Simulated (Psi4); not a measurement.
ethylene glycol (C$_{2}$H$_{6}$O$_{2}$), singlet, geometry from GFN2-xTB.

Here is a job for Psi4.
```
memory 2 GB

molecule {
0 1
  O     1.38480944   -0.51703396    0.01925038
  C     0.63593471    0.66257732   -0.20411086
  C    -0.80962484    0.23953553   -0.46911940
  O    -1.37689539   -0.38967378    0.64803598
  H     2.30086070   -0.28391734    0.19614369
  H     0.67004895    1.31206457    0.68083693
  H     1.02225299    1.21537918   -1.07037932
  H    -1.42241621    1.11769774   -0.68142625
  H    -0.82464553   -0.43123556   -1.33973580
  H    -0.76727251   -1.08900366    0.91565150
}

set basis def2-svp
set freeze_core true

energy('ccsd')
print_variables()
```

Question: Predict the number of basis functions from CCSD/def2-SVP in Psi4.

Answer: 86

Question: What coupled-cluster correlation energy (without the perturbative part) does CCSD/def2-SVP give?

Answer: -0.6958 Eh

Question: What is the computed nuclear repulsion energy (CCSD/def2-SVP)?

Answer: 133.3797 Eh

Question: What is the computed total energy (CCSD/def2-SVP)?

Answer: -229.4573 Eh
